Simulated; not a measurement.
Born–Oppenheimer molecular dynamics of FH$_{9}$O$_{3}$Si$_{3}$ (16 atoms, charge 0, multiplicity 1). It starts at the highest image of a converged band. Of that band: Neighbouring images differ by up to 3.6 eV, so the band resolves the path poorly. A vibrational analysis at the climbing image gives one clearly imaginary mode, 1638i cm⁻¹: a first-order saddle point.

Method: RHF/6-31G*.

| Property | Result |
| --- | --- |
| ensemble | NVE (velocity Verlet) |
| time step | 0.5 fs |
| steps asked | 200 |
| starting velocities drawn for | 100 K |
| seed | 7365 |

Frames 5 fs apart, positions in Å.

Velocities at 0 fs (Å/ps):

```
Si 0.68 2.43 2.38
H -6.41 -2.19 -4.06
O 1.73 0.45 2.13
Si 0.09 -3.39 -1.40
H 7.78 14.05 -16.81
H 0.29 18.08 -8.04
H -14.74 5.50 0.78
O -2.33 1.47 -2.72
Si -0.02 -1.30 -0.42
H -8.27 5.12 3.48
H 9.25 5.96 13.59
H 1.36 -5.53 7.17
O 1.12 -1.73 -1.01
H -17.33 -0.19 1.71
F 0.26 1.45 0.17
H -5.88 -8.21 8.56
```

```xyz
16
Properties=species:S:1:pos:R:3 time_fs=0 energy_less_start_eV=0.000 T=100
Si 0.209 0.201 0.285
H 0.072 0.182 1.966
O 1.528 -0.192 -0.545
Si 2.239 -1.458 -1.322
H 1.380 -1.948 -2.413
H 3.510 -0.977 -1.883
H 2.509 -2.554 -0.376
O -0.865 1.225 -0.346
Si -2.302 1.267 -1.145
H -3.353 0.660 -0.305
H -2.641 2.672 -1.409
H -2.215 0.527 -2.414
O -0.538 -1.279 0.307
H -1.268 -1.417 0.893
F 1.145 1.626 1.065
H 0.625 0.984 1.868
16
Properties=species:S:1:pos:R:3 time_fs=5 energy_less_start_eV=0.063 T=65
Si 0.212 0.214 0.296
H 0.048 0.183 1.964
O 1.536 -0.190 -0.534
Si 2.239 -1.473 -1.330
H 1.418 -1.885 -2.487
H 3.493 -0.909 -1.904
H 2.446 -2.548 -0.365
O -0.875 1.231 -0.358
Si -2.303 1.261 -1.146
H -3.382 0.688 -0.298
H -2.599 2.692 -1.351
H -2.211 0.498 -2.392
O -0.536 -1.287 0.305
H -1.288 -1.406 0.848
F 1.145 1.632 1.065
H 0.584 0.930 1.903
16
Properties=species:S:1:pos:R:3 time_fs=10 energy_less_start_eV=-0.161 T=190
Si 0.220 0.231 0.299
H 0.026 0.191 2.059
O 1.543 -0.194 -0.525
Si 2.238 -1.478 -1.339
H 1.443 -1.860 -2.516
H 3.468 -0.923 -1.869
H 2.418 -2.592 -0.371
O -0.876 1.229 -0.361
Si -2.307 1.258 -1.146
H -3.381 0.707 -0.313
H -2.582 2.682 -1.346
H -2.223 0.478 -2.401
O -0.528 -1.286 0.308
H -1.345 -1.409 0.814
F 1.142 1.632 1.061
H 0.465 0.793 1.980
16
Properties=species:S:1:pos:R:3 time_fs=15 energy_less_start_eV=-1.028 T=668
Si 0.240 0.262 0.290
H -0.135 0.016 2.301
O 1.546 -0.208 -0.518
Si 2.233 -1.476 -1.344
H 1.430 -1.881 -2.512
H 3.547 -0.981 -1.822
H 2.415 -2.623 -0.452
O -0.872 1.218 -0.356
Si -2.311 1.257 -1.148
H -3.389 0.686 -0.307
H -2.605 2.674 -1.410
H -2.250 0.494 -2.399
O -0.518 -1.267 0.325
H -1.346 -1.407 0.732
F 1.129 1.615 1.042
H 0.298 0.634 2.241
16
Properties=species:S:1:pos:R:3 time_fs=20 energy_less_start_eV=-1.895 T=1147
Si 0.276 0.306 0.271
H -0.327 -0.192 2.633
O 1.552 -0.231 -0.518
Si 2.228 -1.469 -1.348
H 1.398 -1.893 -2.494
H 3.597 -1.074 -1.766
H 2.416 -2.673 -0.523
O -0.874 1.204 -0.350
Si -2.316 1.258 -1.149
H -3.370 0.659 -0.297
H -2.646 2.652 -1.489
H -2.268 0.505 -2.410
O -0.493 -1.226 0.356
H -1.379 -1.378 0.671
F 1.093 1.565 1.012
H 0.065 0.423 2.676
16
Properties=species:S:1:pos:R:3 time_fs=25 energy_less_start_eV=-2.311 T=1377
Si 0.319 0.350 0.244
H -0.522 -0.395 3.030
O 1.564 -0.256 -0.528
Si 2.226 -1.466 -1.352
H 1.376 -1.846 -2.490
H 3.583 -1.136 -1.739
H 2.391 -2.709 -0.547
O -0.893 1.199 -0.354
Si -2.321 1.260 -1.150
H -3.335 0.652 -0.286
H -2.681 2.627 -1.527
H -2.261 0.491 -2.417
O -0.455 -1.161 0.405
H -1.384 -1.271 0.620
F 1.039 1.485 0.988
H -0.189 0.206 3.191
16
Properties=species:S:1:pos:R:3 time_fs=30 energy_less_start_eV=-2.426 T=1441
Si 0.344 0.369 0.198
H -0.723 -0.612 3.441
O 1.586 -0.268 -0.546
Si 2.226 -1.477 -1.358
H 1.371 -1.754 -2.532
H 3.609 -1.115 -1.785
H 2.325 -2.689 -0.549
O -0.918 1.205 -0.370
Si -2.326 1.259 -1.156
H -3.342 0.651 -0.258
H -2.708 2.637 -1.512
H -2.240 0.469 -2.389
O -0.406 -1.078 0.471
H -1.324 -1.086 0.602
F 0.993 1.416 0.995
H -0.440 0.012 3.742
16
Properties=species:S:1:pos:R:3 time_fs=35 energy_less_start_eV=-2.802 T=1648
Si 0.342 0.353 0.125
H -0.902 -0.796 3.863
O 1.615 -0.258 -0.570
Si 2.233 -1.499 -1.373
H 1.402 -1.673 -2.587
H 3.574 -1.093 -1.833
H 2.254 -2.698 -0.517
O -0.931 1.219 -0.394
Si -2.336 1.257 -1.164
H -3.358 0.673 -0.267
H -2.721 2.643 -1.466
H -2.231 0.433 -2.384
O -0.353 -0.991 0.556
H -1.308 -0.893 0.644
F 0.973 1.387 1.054
H -0.711 -0.212 4.292
16
Properties=species:S:1:pos:R:3 time_fs=40 energy_less_start_eV=-2.828 T=1663
Si 0.331 0.340 0.045
H -1.073 -0.953 4.313
O 1.652 -0.228 -0.605
Si 2.243 -1.526 -1.397
H 1.446 -1.671 -2.625
H 3.560 -1.125 -1.855
H 2.204 -2.714 -0.521
O -0.923 1.235 -0.426
Si -2.355 1.255 -1.176
H -3.384 0.684 -0.300
H -2.726 2.644 -1.444
H -2.256 0.419 -2.393
O -0.325 -0.929 0.661
H -1.253 -0.794 0.771
F 0.964 1.377 1.139
H -0.990 -0.463 4.816
16
Properties=species:S:1:pos:R:3 time_fs=45 energy_less_start_eV=-2.851 T=1675
Si 0.336 0.356 -0.011
H -1.247 -1.124 4.752
O 1.690 -0.189 -0.659
Si 2.254 -1.552 -1.425
H 1.457 -1.759 -2.655
H 3.647 -1.218 -1.848
H 2.181 -2.723 -0.571
O -0.900 1.250 -0.473
Si -2.380 1.255 -1.192
H -3.418 0.661 -0.312
H -2.734 2.656 -1.470
H -2.311 0.444 -2.410
O -0.322 -0.900 0.781
H -1.228 -0.802 1.000
F 0.949 1.355 1.215
H -1.267 -0.701 5.350
16
Properties=species:S:1:pos:R:3 time_fs=50 energy_less_start_eV=-2.779 T=1636
Si 0.354 0.387 -0.019
H -1.412 -1.279 5.201
O 1.716 -0.149 -0.732
Si 2.268 -1.573 -1.458
H 1.458 -1.873 -2.656
H 3.676 -1.372 -1.795
H 2.164 -2.762 -0.584
O -0.876 1.264 -0.543
Si -2.406 1.256 -1.208
H -3.397 0.641 -0.316
H -2.746 2.646 -1.516
H -2.375 0.472 -2.461
O -0.323 -0.882 0.892
H -1.205 -0.831 1.289
F 0.923 1.315 1.262
H -1.550 -0.955 5.873
16
Properties=species:S:1:pos:R:3 time_fs=55 energy_less_start_eV=-2.813 T=1654
Si 0.379 0.418 0.027
H -1.588 -1.414 5.697
O 1.719 -0.115 -0.816
Si 2.280 -1.590 -1.488
H 1.470 -1.941 -2.660
H 3.711 -1.496 -1.764
H 2.135 -2.735 -0.572
O -0.853 1.274 -0.634
Si -2.427 1.258 -1.227
H -3.353 0.630 -0.278
H -2.781 2.645 -1.544
H -2.441 0.502 -2.494
O -0.315 -0.859 0.977
H -1.075 -0.783 1.511
F 0.891 1.264 1.279
H -1.824 -1.228 6.349
```

Of the whole run (100 fs, mean temperature of the second half 1517 K): The conserved energy stayed within 0.071 meV per atom of its start (net change 0.063 meV per atom), so the integration is sound. The kinetic energy rose, since the run started high on the potential surface and went downhill. It ends in pieces (FH7O3Si3 + H2), so much of that is their flight and rotation, not heat. A run of 0.1 ps of so small a system gives no equilibrium averages. The orbitals stay closed-shell, which can raise the energy where a bond breaks towards radicals; this wasn't checked here.

Run time: 9.4 min on 4 threads of Arm Neoverse N1 (shared host), peak memory 0.36 GiB.
